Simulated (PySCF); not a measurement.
²⁹Si chemical shifts

Theoretical values (PySCF): PBE0-D3(BJ)/def2-SVP structure, shielding tensors at PBE0/pcSseg-1 (GIAO). Fast rotation and ring inversion assumed for equivalent nuclei, one computed conformer, gas phase, non-relativistic Hamiltonian.

Shieldings were converted by a linear fit to measured shifts: ²⁹Si: δ = 279.39 − 0.832σ (rms 9.7 ppm, 87 shifts, 23.4 ppm with the 5 outliers that the fit left out vs TMS, solution or neat liquid). Occasional misses reach two or three times the rms, and more in compound classes unlike the fitted ones.

Problem. Give the ²⁹Si shifts of `CC(=O)N[SiH2][CH2][GeH3]`, `CC(C)(C)[Si@@H](N)O`.

Solution. 
```csv
compound,environment,δ (ppm)
CC(=O)N[SiH2][CH2][GeH3],"silicon bonded to C, N, 2 H",-41.9
CC(C)(C)[Si@@H](N)O,"silicon bonded to C, N, O, H",-19.3
```

Problem. Match the shifts -18.2, -27.0, -37.3, -77.6 ppm to `CCO[Si@H](N)CC`, `CN[SiH2]OC(C)C`, `CO[Si@@H](C)N(C)C`, `[SiH3]c1oc2ccccc2p1`.

Solution. -18.2: CO[Si@@H](C)N(C)C (silicon bonded to C, N, O, H); -27.0: CCO[Si@H](N)CC (silicon bonded to C, N, O, H); -37.3: CN[SiH2]OC(C)C (silicon bonded to N, O, 2 H); -77.6: [SiH3]c1oc2ccccc2p1 (silicon bonded to C, 3 H).

Relativistic effects, spin–orbit coupling among them, are left out; they matter for the fourth-row atoms present and their neighbours.

Run times: 6 timed runs behind this (PBE0/pcSseg-1 NMR shielding; inputs of 17 to 20 atoms) took 23 to 53 s of wall time each (median 39 s), on one thread of various Arm Neoverse processors. The hosts were shared with other jobs, which can slow a run.
